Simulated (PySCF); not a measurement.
Several orderings of computed values.

Each SMILES stands for a single optimised conformer of the isolated species, non-relativistic unless stated. Electronic properties by PySCF.

Dipoles, sizes and rotational constants follow the conformer. The torsions of the flexible species, by atom-mapped SMILES:
- `[CH2:1]=[CH:2][C:3](=[O:4])[Cl:5]`: C1–C2–C3–O4 0°
- `[CH:1]#[C:2][CH2:3][P@@:4](=[O:5])([C:6]#[C:7][CH3:8])[CH:9]=[CH2:10]`: C2–C3–P4–O5 178°, C3–P4–C9–C10 126°
- `[CH3:1][O:2][c:3]1[cH:4][cH:5][o:6][cH:7]1`: C1–O2–C3–C4 -178°
- `[O:1]=[CH:2][C:3]([F:4])([F:5])[Si@@H:6]1[CH2:7][SiH2:8][SiH2:9]1`: O1–C2–C3–F4 -160°, C2–C3–Si6–C7 -61°
- `[OH:1][CH2:2][C@@:3]1([O:4][CH:5]([F:6])[F:7])[CH:8]=[CH:9][CH2:10]1`: O1–C2–C3–O4 -61°, C2–C3–O4–C5 -54°, C3–O4–C5–F6 -43°, H–O1–C2–C3 68°
- `[CH3:1][O:2][C@@:3]1([CH3:4])[CH2:5][C@:6]1([F:7])[C:8](=[O:9])[F:10]`: C1–O2–C3–C4 62°, C5–C6–C8–O9 -26°
- `[CH2:1]=[CH:2][O:3][C:4](=[O:5])[CH:6]=[CH2:7]`: C1–C2–O3–C4 180°, C2–O3–C4–O5 0°, O3–C4–C6–C7 180°
- `[CH2+:1][C:2]([CH:3]=[O:4])[CH2:5][CH:6]=[O:7]`: C1–C2–C3–O4 180°, C1–C2–C5–C6 178°, C2–C5–C6–O7 -178°

The conformers of `C[SiH2][Si@@](C)(O)N[SiH2]N` and `C[Si@](N)(O)NCCC(N)=O` aren't listed.

**Question.** Rank by dipole moment, lowest first (PBE0/pcSseg-1 at GFN2-xTB geometries).
A. `CO[C@@]1(C)C[C@]1(F)C(=O)F`
B. `C#CC[P@@](=O)(C#CC)C=C`
C. `OC[C@@]1(OC(F)F)C=CC1`
D. `O=CC(F)(F)[Si@@H]1C[SiH2][SiH2]1`
E. `C=COC(=O)C=C`
F. `COc1ccoc1`
G. `C=CC(=O)Cl`
H. `CC1C=C[P@](C#CC)(C=1)=O`

**Answer.** F (1.06 D), E (1.63 D), C (1.83 D), D (2.48 D), A (2.68 D), G (3.31 D), B (4.00 D), H (5.25 D).

**Question.** Give the two extremes of that set in atomic units.

**Answer.** `COc1ccoc1`: 0.42 au; `CC#C[P@@]1(=O)C=CC(C)=C1`: 2.07 au.

**Question.** Rank by smallest rotational constant, lowest first (GFN2-xTB).
A. `CC#C[P@@]1(=O)C=CC(C)=C1`
B. `C=COC(=O)C=C`
C. `OC[C@@]1(OC(F)F)C=CC1`
D. `COc1ccoc1`
E. `C#CC[P@@](=O)(C#CC)C=C`
F. `[CH2+][C](C=O)CC=O` [radical]

**Answer.** A (0.621 GHz), E (0.678 GHz), C (0.901 GHz), B (1.247 GHz), F (1.396 GHz), D (1.627 GHz).

**Question.** Rank by HOMO–LUMO gap, highest first (PBE0/pcSseg-1 at GFN2-xTB geometries).
A. `C=CC(=O)Cl`
B. `O=CC(F)(F)[Si@H]1[SiH2][SiH2]C1`
C. `CO[C@@]1(C)C[C@]1(F)C(=O)F`
D. `C[SiH2][Si@@](C)(O)N[SiH2]N`
E. `CC#C[P@@]1(=O)C=CC(C)=C1`
F. `C(C[P@](C#CC)(=O)C=C)#C`

**Answer.** D (7.17 eV), C (6.89 eV), F (6.70 eV), A (6.25 eV), B (5.76 eV), E (5.00 eV).

**Question.** By how much do the two ends of that ranking differ?

**Answer.** By 2.17 eV, between `C[SiH2][Si@@](C)(O)N[SiH2]N` and `CC#C[P@@]1(=O)C=CC(C)=C1`.

**Question.** Rank by HOMO energy, highest first (PBE0/pcSseg-1 at GFN2-xTB geometries).
A. `C=COC(=O)C=C`
B. `CO[C@@]1(C)C[C@]1(F)C(=O)F`
C. `CC#C[P@@]1(=O)C=CC(C)=C1`
D. `ClC(C=C)=O`
E. `[C@]1(OC(F)F)(C=CC1)CO`
F. `C(CC(=O)N)N[Si@](C)(O)N`
G. `COc1ccoc1`

**Answer.** G (-6.30 eV), F (-6.50 eV), C (-6.96 eV), A (-7.45 eV), E (-7.56 eV), B (-7.75 eV), D (-8.64 eV).

**Question.** Give the two extremes of that set in hartree.

**Answer.** `C=CC(=O)Cl`: -0.317 Eh; `COc1ccoc1`: -0.231 Eh.

Timing: 11 timed runs behind this (inputs of 8 to 23 atoms) needed 9.8 s to 3.2 min of wall time each (median 57 s), on one thread of various Arm Neoverse and Intel Xeon processors (where recorded). Some hosts were shared with other jobs.
